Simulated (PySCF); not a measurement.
C3H8OSi2, SMILES C1[Si@H]([SiH2]C=C1)O.

The structure is a stationary point at B3LYP-D3(BJ)/def2-SVP. The structure was generated by enumeration; whether it is a known compound was not checked. The values are those of a single conformer.

Two levels are set side by side: PBE/def2-TZVP (PySCF) and CAM-B3LYP/def2-TZVP (PySCF). Same geometry, gas phase. Differences are taken from unrounded values.

```tsv
quantity	CAM-B3LYP	PBE	PBE minus CAM-B3LYP
orbital gap (eV)	9.10	4.59	-4.50
highest occupied level (eV)	-8.59	-6.13	2.46
lowest empty level (eV)	0.51	-1.54	-2.04
dipole moment (D)	1.45	1.49	0.04
mean polarisability (bohr³)	88.2	92.7	4.5
```

PBE's occupied levels lie high since its potential decays too fast outside the molecule; exact exchange lowers them and widens the gap. Loosely held outer electrons make PBE densities more polarisable. Differences between two approximate levels are no errors against the true value.

Rough cost on one machine, each run with all the roots and properties that it gave: CAM-B3LYP against PBE within a factor of 2.
